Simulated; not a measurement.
Isolated molecules relaxed with PBE0-D4/def2-TZVP; ΔE leaves out vibrations. CCSD(T)/CBS adds triple-zeta CCSD(T) − MP2 to the extrapolated MP2 energy (def2 sets, frozen cores). Functionals use def2-TZVPP. One conformer a species, not always the lowest.

Consider the ligand exchange at the Si–O bond: `C[O][Al]([OH])[O][SiH3]` + `C=CCN` → `C=CCN[SiH3]` + `C[O][Al]([OH])[OH]`.

```csv
level,ΔE (kcal/mol),difference from CCSD(T)/CBS
revPBE-D4,10.6,-3.0
r2SCAN0-D4,13.7,0.1
ωB97X-V,13.4,-0.2
PBE-QIDH,13.4,-0.2
CCSD(T)/def2-SVP,13.9,0.3
HF/def2-TZVPP,17.8,4.2
SCS-MP2/def2-TZVPP,14.3,0.7
CCSD(T)/def2-TZVPP,13.8,0.2
HF/CBS(def2),18.2,4.6
CCSD/CBS(def2),14.2,0.6
CCSD(T)/CBS,13.6,0
```

Largest T1 diagnostic among the species: 0.012.

The D4 term adds −0.9 kcal/mol with B3LYP and −0.4 kcal/mol with PBE0; it sums over pairs of atoms, weighted by their polarisabilities, and B3LYP, whose exchange is more repulsive, gets the larger term. From PBE to PBE0 (25 % exact exchange), in def2-TZVPP and without D4, ΔE moves by +1.1 kcal/mol.

B3LYP here is the variant with VWN-RPA as its local correlation; programs differ in this.

CCSD(T)/CBS has its own doubt, a few kJ/mol and more with outer-core shells, so smaller differences from it don't rank the levels.

Wall-clock times of runs on species here: PBE0-D4/def2-TZVP vibrational analysis (4 runs), 86 s to 4.2 min each. They ran on 2 to 4 threads of AMD EPYC 7R13 or Arm Neoverse V1 (where recorded), plus one NVIDIA H100 GPU for one of the runs. Some shared hosts and GPUs; development build.
